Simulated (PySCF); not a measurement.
**Electric field gradients of SMILES [F][Re]([F])([F])([F])([F])([F])[F], F₇Re**

Atom-mapped SMILES (the numbers label the heavy atoms): `[F:1][Re:2]([F:3])([F:4])([F:5])([F:6])([F:7])[F:8]`.

Calculated values (PySCF integrals, density fitting): field gradients with picture change, KT2/pcJ-1 (dyall-v2z on Re), 2c X2C, spin–orbit coupling included (SNSO), gas phase, finite nuclei, PBE0-D3(BJ)/def2-SVP geometry.

Quadrupole moments (barn): 187Re 2.07. Density functionals give field gradients at transition metals only roughly, most of all for d10 centres.

(1) Give Vzz, the asymmetry η and eQq/h.

(2) Where would the pure NQR of 187Re at Re2 lie?

(3) What do the heavy atoms' gradients become without picture change?

## Answers

(1) 
```
nucleus  atoms  Vzz (au)     η  eQq/h (MHz)
  187Re    Re2     1.312  0.01        638.3
```

(2) I = 5/2 and η near 0: ν(±1/2 ↔ ±3/2) = 3/20 |eQq/h| = 96 MHz and ν(±3/2 ↔ ±5/2) = 192 MHz, for the free molecule; solids mostly lie some per cent lower.

(3) 
```json
{"atoms": "Re2", "with picture change": "1.312", "without": "1.411"}
```

Vzz in au. Without picture change the untransformed operator acts on decoupled orbitals, whose amplitude near the nucleus is too large.

The KT2/pcJ-1 Re:dyall-v2z NMR shielding run behind this (8 atoms in its input) took 2.8 min of wall time on one thread of Arm Neoverse V2, with a peak memory of 1.8 GiB. The host was shared with other jobs, which can slow a run.
